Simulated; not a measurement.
## A barrier at the coupled-cluster level

Start structure (GaNH$_{4}$, closed shell), relaxed at PBE0-D4/def2-TZVP:

| atom | x (Å) | y (Å) | z (Å) |
| --- | --- | --- | --- |
| Ga1 | 0.1119 | -0.7512 | 0.4035 |
| H2 | 1.4974 | -0.9806 | 1.0856 |
| N3 | -0.1249 | 0.8324 | -0.4473 |
| H4 | 0.5752 | 1.5523 | -0.5003 |
| H5 | -1.0887 | -1.7491 | 0.3810 |
| H6 | -0.9710 | 1.0962 | -0.9225 |

The step: GaNH₄ ([NH2][GaH2]) → GaNH₂ ([NH][GaH]) + H₂; bonds formed: H2–H4; bonds broken: Ga1–H2, N3–H4. Program: an electronic-structure code. Basis: def2-TZVPP and def2-QZVPP. Cores are frozen in the correlated methods. Filled d shells of the heavier atoms are correlated. The def2 sets are not built for correlating such inner shells, so the correlated values are less sure here. Extrapolation: Hartree–Fock as exp(−7.88 √X), correlation as X^−2.97. Energies below are by CCSD(T) at an estimated basis limit (MP2 extrapolated from triple and quadruple zeta, plus CCSD(T) − MP2 in triple zeta).

(1) What are the electronic barrier and the energy of the step, from the start structure to the end structure? (Judge from chemistry; the value comes from the calculation.)

No T1 diagnostic of these runs exceeds 0.025. The restricted Hartree–Fock reference is unstable towards an unrestricted one at one or more of these structures.

Answers

(1) By the calculation: Barrier 76.73 kcal/mol; step energy 58.21 kcal/mol (uphill); reverse barrier, their difference, 18.53 kcal/mol. Barrier and step energy count from the start structure, the reverse barrier from the end structure.

The saddle point: One imaginary mode of 1332i cm⁻¹.
```csv
pair,start (Å),saddle (Å),end (Å)
H2–H4,3.13,0.94,0.75
Ga1–H2,1.56,1.93,3.13
N3–H4,1.01,1.47,2.76
```

Zero-point energy (harmonic, PBE0-D4): ZPE is 24.33 kcal/mol at the start and 20.11 kcal/mol at the saddle, so the barrier goes from 76.73 to 72.52 kcal/mol.

First-order rate constant out of the start structure at 698 K by transition-state theory, with harmonic vibrational free energies alone and no tunnelling: ΔA‡ = 73.18 kcal/mol, so k = (kB T/h) exp(−ΔA‡/kB T) ≈ 10^-10 s⁻¹ (an order of magnitude at best: rotation, the number of equivalent paths and anharmonicity are left out).

Labels in which every atom is bracketed show which atoms are joined, not bond orders.

For scale, one of the runs: CCSD(T)/def2-TZVPP, 135 basis functions, launched by `dft run in.yaml --threads 2 --pin off --events-out ev --progress --plain --max-ram 4352MiB`. Hardware: 2 CPU threads of an Intel Xeon 6975P-C, shared host. Wall time 7 s; peak host memory 0.76 GiB.
